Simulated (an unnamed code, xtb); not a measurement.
PBE against PBE0 for SiCl(OH)3, multiplicity 1. Each level is taken at its own relaxed geometries (xtb for GFN2-xTB; the unnamed code for the rest; where no basis is named, def2-TZVP; DFT functionals carry a dispersion term only where D3 is named).

The structure compared is the lowest at PBE0 among those that both levels reach and that pass the checks made (modes over 15 cm⁻¹, clear bonding, no singlet with degenerate open orbitals and, where defined, T1 under 0.022 for singlets or 0.03 for open shells and <S²> within 0.1 of the pure value). Its geometry at PBE0:

```xyz
8

Si    -0.0039     0.0038     0.0286
Cl    -0.2761    -0.0797     2.0688
O      1.5536    -0.2759    -0.3183
H      2.2169     0.2690     0.1075
O     -0.4238     1.4726    -0.5104
H     -1.2992     1.7993    -0.2980
O     -0.9281    -1.1197    -0.6839
H     -0.8394    -2.0287    -0.3941
```
Charge 0, spin multiplicity 1.

| quantity | GFN2-xTB | PBE | PBE0 | PBE − PBE0 |
|---|---|---|---|---|
| O[Si](O)(O)Cl (C1) above O[Si](O)(O)Cl (C3) [another conformation, Cl–Si–O–H torsions 42/80/162° against 54/55°] (kcal/mol) | - | 0.5 | 0.4 | 0.0 |
| Cs saddle (mode on H atoms) above the C3 minimum (kcal/mol) | - | 1.0 | 1.1 | -0.1 |
| mean Cl–Si bond (Å) | 2.027 | 2.078 | 2.060 | +0.018 |
| mean O–H bond (Å) | 0.953 | 0.970 | 0.958 | +0.011 |
| mean O–Si bond (Å) | 1.615 | 1.638 | 1.620 | +0.018 |
| highest mode (cm⁻¹) | 3682 | 3768 | 3930 | -162 |
| harmonic zero-point energy (kcal/mol) | 26.81 | 27.23 | 28.26 | -1.03 |

A dash: that level gave no like point that passes the checks.

Energy differences are electronic, without zero-point terms. The ab initio and DFT runs are restricted. Only some starts were tried; other isomers or loose complexes may lie lower. Modes are matched by rank, not by symmetry. 

PBE0 is itself an approximate functional, so these are differences between two approximations. Differences are taken before rounding.
Bonds are judged by distance (1.2 times the sum of covalent radii, 1.32 for bridging hydrogen, 1.5 where pieces are held stiffly; atoms across a flat four-ring of two O, N, S or halogen bridges, and doubly bridged s-block atoms, are not joined).
